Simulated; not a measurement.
Reactions of `OB(O)OC[SiH3]`.

Gas-phase electronic energies from the program, PBE0-D4/def2-TZVP geometries. CBS: MP2 limit from def2 TZ/QZ plus the TZ coupled-cluster correction, frozen cores. This one scheme is used for every species. Triplets are unrestricted, without spin–orbit coupling. One conformer a species, not always the lowest.

**Question.** Order these by ΔE at CCSD(T)/CBS, lowest first. (An estimate is asked.)
A. `OB(O)OC[SiH3]` → `[CH2]` (triplet) + `OB(O)O[SiH3]`
B. `OB(O)OC[SiH3]` + `[SiH3][SiH2]Cl` → `OB(O)[SiH3]` + `[SiH3]CO[SiH2]Cl`
C. `OB(O)OC[SiH3]` + `N=C[O][AlH2]` → `[AlH2][O]/C=N\[SiH3]` + `COB(O)O`
D. `OB(O)OC[SiH3]` + `[OH][AlH2]` → `[AlH2][O]C[SiH3]` + `OB(O)O`
E. `OB(O)OC[SiH3]` + `COB(N)O` → `COB(N)O[SiH3]` + `COB(O)O`
F. `OB(O)OC[SiH3]` + `CC[SiH2]O` → `CC[SiH2]O[SiH3]` + `COB(O)O`
G. `OB(O)OC[SiH3]` → `C[SiH2]OB(O)O`
H. `OB(O)OC[SiH3]` + H₂ → `COB(O)O` + SiH₄

**Answer.** G (-2.36 eV), F (-1.44 eV), E (-1.26 eV), C (-0.80 eV), H (-0.55 eV), D (-0.09 eV), B (+0.39 eV), A (+2.68 eV).

Largest T1 diagnostic: 0.015, for `N=C[O][AlH2]`.

Wall-clock times of runs on species here: PBE0-D4/def2-TZVP vibrational analysis (12 runs), 0.15 s to 3.6 min each. They ran on 2 to 4 threads of various AMD EPYC, Arm Neoverse and Intel Xeon processors (where recorded). Some shared hosts; development build.
